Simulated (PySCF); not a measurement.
C$_{3}$H$_{8}$N, charge -1, singlet, geometry from GFN2-xTB (a state made from the parent by changing its charge) (in this run its highest filled SCF level lies above zero, so its values depend strongly on the basis, on diffuse functions most of all); DF-PBE0/pcseg-1 in PySCF.

The PySCF input:
```python
from pyscf import gto, scf, dft

mol = gto.Mole()
mol.atom = '''
    C     1.496567    0.657378    0.262143
    C     0.610239   -0.585561   -0.148778
    N    -0.644510   -0.332323   -0.699336
    C    -1.567658    0.110166    0.256125
    H     2.477875    0.339597    0.626631
    H     1.629687    1.309474   -0.599784
    H     0.997710    1.220676    1.048432
    H     1.209368   -1.151453   -0.886897
    H     0.581271   -1.226898    0.802819
    H    -1.417946    1.164603    0.671915
    H    -1.623216   -0.535098    1.196842
    H    -2.578066    0.113459   -0.181552
'''
mol.basis = 'pcseg-1'
mol.charge = -1
mol.spin = 0
mol.verbose = 3
mol.build()

mf = dft.RKS(mol)
mf.xc = 'pbe0'
mf = mf.density_fit(auxbasis='def2-universal-jkfit')
mf.kernel()
mf.analyze()
```

It wrote (shortened):

```
converged SCF energy = -173.573980531358
**** MO energy ****
MO #1   energy= -14.0539548536388  occ= 2
MO #2   energy= -10.0287594157853  occ= 2
MO #3   energy= -10.0233866411611  occ= 2
MO #4   energy= -10.0218116364108  occ= 2
MO #5   energy= -0.664377231417378 occ= 2
MO #6   energy= -0.551503884472262 occ= 2
MO #7   energy= -0.464245292240374 occ= 2
MO #8   energy= -0.36426050680772  occ= 2
MO #9   energy= -0.267145912638321 occ= 2
MO #10  energy= -0.253082902785472 occ= 2
MO #11  energy= -0.215135645613735 occ= 2
MO #12  energy= -0.199605800344803 occ= 2
MO #13  energy= -0.19603501034411  occ= 2
MO #14  energy= -0.157708951293128 occ= 2
MO #15  energy= -0.134424694964907 occ= 2
MO #16  energy= -0.00146751583015803 occ= 2
MO #17  energy= 0.060444095855738  occ= 2
MO #18  energy= 0.227721335462366  occ= 0
MO #19  energy= 0.255390766248117  occ= 0
MO #20  energy= 0.269517761505625  occ= 0
MO #21  energy= 0.279801014475607  occ= 0
MO #22  energy= 0.293863664928791  occ= 0
MO #23  energy= 0.313403303948042  occ= 0
MO #24  energy= 0.320528467964926  occ= 0
MO #25  energy= 0.337751787260421  occ= 0
 ** Mulliken atomic charges  **
charge of    0C =     -0.33869
charge of    1C =     -0.03475
charge of    2N =     -0.65259
charge of    3C =     -0.15806
charge of    4H =      0.04406
charge of    5H =      0.06515
charge of    6H =      0.07670
charge of    7H =      0.04108
charge of    8H =     -0.04172
charge of    9H =     -0.02546
charge of   10H =     -0.02825
charge of   11H =      0.05252

WARN: System has nonzero charge -1; the dipole moment is origin-dependent.
Location of origin: [0. 0. 0.]

Dipole moment(X, Y, Z, Debye):  1.76997,  0.97803,  1.36211
```
